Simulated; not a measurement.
Correlation energies from several functionals, in hartree. Species: Am33+ [Kr] 4d10 4f14 5s2; Os3+ [Xe] 4f14 5d5; S+ [Ne] 3s2 3p3. Method: non-relativistic Kohn-Sham, PBE, spin-polarised, spherical densities, point nucleus; computed with a radial shooting solver on a logarithmic mesh with Libxc functionals. Every spin shell is full or empty, so the densities are truly spherical. Functionals are evaluated on that one density, not self-consistently.

functional    Am33+     Os3+        S+
PW92        -7.5961  -7.6545   -1.1567
VWN5        -7.6231  -7.6869   -1.1627
PZ          -7.6174  -7.6538   -1.1512
PBEsol      -4.6881  -5.0090  -0.63551
PW91        -4.5584  -4.8048  -0.59624
AM05        -7.1738  -7.2119   -1.0479
TPSS        -4.1768  -4.4674  -0.54702
revTPSS     -4.1978  -4.5029  -0.56135
SCAN        -4.1974  -4.5040  -0.53955
r2SCAN      -4.1960  -4.5184  -0.54465
B95         -5.5539  -5.5514  -0.62982
Tao-Mo      -4.0941  -4.3685  -0.49507

Time and hardware: 3 timed runs behind this took 0.19 to 0.41 s of wall time each, on one thread (processor not recorded).
